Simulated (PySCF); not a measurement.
Predicted microwave data (PySCF, PBE0-D3(BJ)/def2-SVP geometry optimisation, gas phase) for one isomer of C7H12N2:

* Rotational constants: A = 2177, B = 1554, C = 1113 MHz
* Dipole components: |μa| = 1.32 D, |μb| = 2.08 D, |μc| = 0.06 D
* Inertial defect: -103.17 u·Å²
* κ: -0.17

Question: Which structure is it? (One computed conformer of each.)
A. `[H]/[N:9]=[CH:8]/[CH2:7]/[CH:6]=[C:4](\[CH2:3][N:2]=[CH2:1])[CH3:5]` with C1–N2–C3–C4 124°, N2–C3–C4–C5 61°, C4–C6–C7–C8 80°, C6–C7–C8–N9 -116°
B. `[CH2:1]=[CH:2][N:3]1[CH2:4][CH2:5][CH2:6][N:7]1[CH:8]=[CH2:9]` with C1–C2–N3–C4 -23°, C6–N7–C8–C9 138°, C2–N3–C4–C5 -145°, N3–C4–C5–C6 23°, C4–C5–C6–N7 -37°, C5–C6–N7–C8 -91°

Answer: B. It is C=CN1CCCN1C=C, an asymmetric top, point group C1. The candidates at the same level (rigid rotor, commonest isotopes):

```csv
SMILES,A (MHz),B (MHz),C (MHz),μa (D),μb (D),μc (D),Δ (u·Å²),point group,rotor
[H]/N=C/C/C=C(/C)CN=C,1865,1382,877.7,1.14,0.76,0.80,-60.92,C1,asymmetric top
C=CN1CCCN1C=C,2177,1554,1113,1.32,2.08,0.06,-103.17,C1,asymmetric top
```

`[H]/N=C/C/C=C(/C)CN=C` has C 21 % too low. No structure here is proved a minimum.

Time and hardware: of two timed runs behind this (PBE0-D3(BJ)/def2-SVP geometry optimisation; inputs of 21 atoms), the shorter took 1.8 min of wall time and the longer 2.9 min, on one thread of Intel Xeon 6975P-C (where recorded). Some hosts were shared, so the times are rough.
